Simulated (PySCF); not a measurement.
Species: cis-Mo(NH3)2(CO)4, C4H6MoN2O4 (singlet state).
Bonds: Mo1–N2, Mo1–C6, Mo1–N8, Mo1–C12, Mo1–C14, Mo1–C16, C6–O7, C12–O13, C14–O15, C16–O17. Hydrogens: H3, H4, H5 on N2; H9, H10, H11 on N8.

Computed by this run: PySCF, PBE0-D3(BJ)/def2-SVP geometry optimisation, gas phase, def2 core potentials past Kr; density fitting, grid level 1; the optimiser is geomeTRIC in internal coordinates, started from a GFN2-xTB structure with every atom displaced at random (about 0.03 Å).

Step 0: E = -17243.5224 eV
```
atom  x, y, z in Å  |  force x, y, z in eV/Å
Mo1    -0.2493   -0.0752   -0.3013   -1.932   5.108   1.134
N2     -0.2470   -0.0145    2.0256    0.055   0.660   0.360
H3     -1.1966   -0.3727    2.2876    1.260   0.642  -0.006
H4     -0.0369    0.9380    2.4153   -0.793  -1.194  -0.353
H5      0.4776   -0.6185    2.4069   -0.226  -0.291   0.220
C6     -0.3397    0.0048   -2.2533    0.695  -0.908   2.158
O7     -0.3389   -0.0233   -3.3885   -0.281   0.278  -2.498
N8      2.0802    0.0058   -0.2262   -1.804  -2.570   4.113
H9      2.3217    0.4108   -1.0379    1.482   1.752  -3.882
H10     2.4123   -0.9562   -0.1282    0.164   0.382  -0.359
H11     2.4101    0.5404    0.5634    0.274   0.274   0.133
C12    -2.2250    0.0285   -0.3313   -6.333  -0.384  -0.820
O13    -3.4697    0.0728   -0.4331    7.206  -0.103   0.725
C14    -0.3675    1.9644   -0.3339    1.023  -5.278   0.323
O15    -0.4242    3.0561   -0.4615   -0.652   6.342  -0.565
C16    -0.3657   -1.9106   -0.3094    0.080  -3.440  -0.944
O17    -0.4699   -3.0512   -0.4340   -0.218  -1.270   0.262
```

Task: Estimate the geometry and energy of step 1. (The exact step hangs on the optimiser's Hessian estimate; all steps are aligned on step 0, rigid shifts and turns removed.)

Result: E = -17244.7773 eV, largest force 2.221 eV/Å
```
atom  x, y, z in Å  |  force x, y, z in eV/Å
Mo1    -0.3090   -0.0401   -0.3058    0.350   0.623  -0.331
N2     -0.2051    0.0005    2.0497    0.471  -0.158  -0.418
H3     -1.1129   -0.3256    2.3597   -0.166   0.000   0.177
H4     -0.0275    0.9178    2.4462   -0.177   0.135   0.081
H5      0.5015   -0.6247    2.4363   -0.118  -0.081   0.052
C6     -0.3527   -0.0315   -2.2790    0.242  -0.114   0.955
O7     -0.3788   -0.0368   -3.4318   -0.078   0.044  -0.507
N8      2.0341    0.0346   -0.1807   -0.531  -0.145   0.233
H9      2.3424    0.4600   -1.0496    0.203  -0.035   0.005
H10     2.3970   -0.9097   -0.1043    0.232  -0.030  -0.150
H11     2.3780    0.5771    0.6071    0.170   0.086  -0.075
C12    -2.2280   -0.0148   -0.3856   -0.509   0.051  -0.032
O13    -3.3840    0.0136   -0.4815   -0.141  -0.018   0.065
C14    -0.3150    2.0821   -0.3430    0.009  -2.221  -0.024
O15    -0.3704    3.2142   -0.4442   -0.077   1.134  -0.055
C16    -0.4369   -2.0826   -0.3758    0.049  -0.263  -0.030
O17    -0.5612   -3.2347   -0.4574    0.070   0.993   0.054
```

The energy changes by -1.2549 eV. The first-order estimate −F·Δx gives -2.8631 eV and the mean of the old and new forces, exact on a quadratic surface, -1.3217 eV. The step makes an angle of 67° with the force vector and moves no atom by more than 0.206 Å.

The cost below is that of the whole optimisation. Hardware: Arm Neoverse V1, one thread, on a shared host. Cost: 5.4 min wall, 0.94 GiB resident at most.
